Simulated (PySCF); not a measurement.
Identify the unknown among the candidates.

All candidates are C3H6CuNS (singlet state).

- 1H NMR: chemical shifts (computed TMS as zero) by class: 2.19 (3 H), 1.84 (3 H) ppm [GIAO B3LYP/pcSseg-1 (pcSseg-2 on Cu)]
- Dipole: 10.36 D [B3LYP/def2-SVPD]
- Valence photoelectron: vertical ionisation energy: 6.97 eV [ΔSCF B3LYP/def2-SVPD]
- UV, first state: lowest singlet excitation: 2.85 eV (435 nm, f = 0.000) [TDDFT B3LYP/def2-SVPD]
- Rotational structure: rotational constants A, B, C: 12.240, 0.695, 0.663 GHz [PBE0-D3(BJ)/def2-SVP]
- 13C NMR: chemical shifts (computed TMS as zero) by class: 112.7 (1 C), 13.1 (1 C), 1.0 (1 C) ppm [GIAO B3LYP/pcSseg-1 (pcSseg-2 on Cu)]
- Polarisability: 101.9 au [B3LYP/def2-SVPD]
- Triplet: lowest triplet excitation (Tamm–Dancoff): 2.81 eV [TDA B3LYP/def2-SVPD]
- UV, strongest line: among the 15 lowest singlet transitions: S2 at 3.17 eV (391 nm, f = 0.093) [TDDFT B3LYP/def2-SVPD]

Electronic properties: PySCF, gas phase, density fitting. Levels stand in brackets. Geometry: PBE0-D3(BJ)/def2-SVP; no solvent, vibrations or thermal averaging. NMR values are class means; diastereotopic atoms form classes of their own.

Question: Which candidate is it?
A. `C[N+]#[C-]->[Cu][S]C` (Cu(CNMe)(SMe))
B. `C[S](C)->[Cu][C]#N` (Cu(SMe2)(CN))
C. `CC#[N]->[Cu][S]C` (Cu(NCMe)(SMe))

Answer: C. It is `CC#[N]->[Cu][S]C`. 3 carbons fall into 3 classes; from least to most shielded: carbon bonded to C and N (112.7 ppm), carbon bonded to S and 3 H (13.1 ppm), carbon bonded to C and 3 H (1.0 ppm). Hydrogen classes from least to most shielded: 3 H on a carbon bonded to C and 3 H (2.19 ppm), 3 H on a carbon bonded to S and 3 H (1.84 ppm, a mean of values up to 0.5 ppm apart in this geometry). By its constants the optimised geometry is an asymmetric top.

The others, at the same levels:
- `C[N+]#[C-]->[Cu][S]C` fails: its computed 13C shifts are 143.5 (1 C), 26.1 (1 C), 12.5 (1 C) ppm and 1H shifts are 3.31 (3 H), 1.90 (3 H) ppm.
- `C[S](C)->[Cu][C]#N` fails: it has 2 carbon classes against 3; its computed 13C shifts are 132.0 (1 C), 23.9 (2 C) ppm, 1H shifts are 2.27 (6 H) ppm and rotational constant A is 5.692 GHz (against 12.240 GHz).

Wall-clock times with 12 atoms in the input: B3LYP/pcSseg-1 Cu:pcSseg-2 NMR shielding (3 runs), 19 to 35 s each; PBE0-D3(BJ)/def2-SVP geometry optimisation (2 runs), 69 to 83 s each; TDDFT B3LYP/def2-SVPD, 2.8 min. They ran on one thread of Arm Neoverse V1 or Intel Xeon 6975P-C. This isn't a like-for-like benchmark. The hosts were shared with other jobs.
